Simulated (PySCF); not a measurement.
Intended: CHCl2 (SMILES Cl[CH]Cl), doublet, at a GFN2-xTB geometry, MP2/3-21G in PySCF.

PySCF was given this input:
```python
from pyscf import gto, scf, mp

mol = gto.Mole()
mol.atom = '''
    C     0.14277263   -0.00896264    0.68359394
    Cl   -0.04722300    1.45620990   -0.14607964
    Cl   -0.05344861   -1.45182812   -0.18290682
    H     0.85478161   -0.02071447    1.49120632
'''
mol.basis = '3-21g'
mol.spin = 1
mol.verbose = 4
mol.build()

mf = scf.UHF(mol)
mf.kernel()

pt = mp.MP2(mf, frozen=21)
pt.kernel()
print('E(MP2) = %.10f' % pt.e_tot)
mf.analyze()
```

It wrote (shortened):

```
basis = 3-21g
ecp = {}

******** <class 'pyscf.scf.uhf.UHF'> ********
method = UHF
initial guess = minao
damping factor = 0
level_shift factor = 0
DIIS = <class 'pyscf.scf.diis.CDIIS'>
diis_start_cycle = 1
diis_space = 8
diis_damp = 0
SCF conv_tol = 1e-09
SCF conv_tol_grad = None
SCF max_cycles = 50
direct_scf = True
direct_scf_tol = 1e-13
number electrons alpha = 21  beta = 20
Set gradient conv threshold to 3.16228e-05
init E= -952.563288087992

cycle= 1 E= -952.664237964845  delta_E= -0.101  |g|= 0.32  |ddm|= 1.63
cycle= 2 E= -952.723968007402  delta_E= -0.0597  |g|= 0.178  |ddm|= 0.702
cycle= 3 E= -952.741415485754  delta_E= -0.0174  |g|= 0.0337  |ddm|= 0.174
cycle= 4 E= -952.743650335429  delta_E= -0.00223  |g|= 0.0147  |ddm|= 0.113
cycle= 5 E= -952.744166548142  delta_E= -0.000516  |g|= 0.00738  |ddm|= 0.0543
cycle= 6 E= -952.744312988137  delta_E= -0.000146  |g|= 0.00297  |ddm|= 0.035
cycle= 7 E= -952.744337642162  delta_E= -2.47e-05  |g|= 0.000789  |ddm|= 0.018
cycle= 8 E= -952.744339390455  delta_E= -1.75e-06  |g|= 0.000214  |ddm|= 0.00455
cycle= 9 E= -952.744339504218  delta_E= -1.14e-07  |g|= 5.63e-05  |ddm|= 0.0011
cycle= 10 E= -952.744339511161  delta_E= -6.94e-09  |g|= 1.96e-05  |ddm|= 0.000248
cycle= 11 E= -952.744339512046  delta_E= -8.85e-10  |g|= 6.47e-06  |ddm|= 9.07e-05
Extra cycle  E= -952.744339512105  delta_E= -5.89e-11  |g|= 3.69e-06  |ddm|= 1.38e-05
converged SCF energy = -952.744339512105  <S^2> = 0.76445251  2S+1 = 2.0144007

******** <class 'pyscf.mp.ump2.UMP2'> ********
nocc = (np.int64(0), np.int64(-1)), nmo = (16, 16)
frozen orbitals 21
Traceback (most recent call last):
  File "input.py", line 19, in <module>
    pt.kernel()
  File "site-packages/pyscf/mp/mp2.py", line 639, in kernel
  File "site-packages/pyscf/mp/ump2.py", line 489, in init_amps
  File "site-packages/pyscf/mp/ump2.py", line 57, in kernel
ValueError: negative dimensions are not allowed
```

What went wrong, and how is it mended?

`frozen` counts orbitals, not electrons. With 21 alpha and 20 beta electrons, freezing 21 orbitals of each spin leaves 0 and -1 active occupied orbitals, as the `nocc` line shows. The run stops with an error: `ValueError: negative dimensions are not allowed`. Mend: give the number of core orbitals, or none as in the mended run.
```diff
-pt = mp.MP2(mf, frozen=21)
+pt = mp.MP2(mf)
 pt.kernel()
```
The mended run converges to -952.91927 Eh.
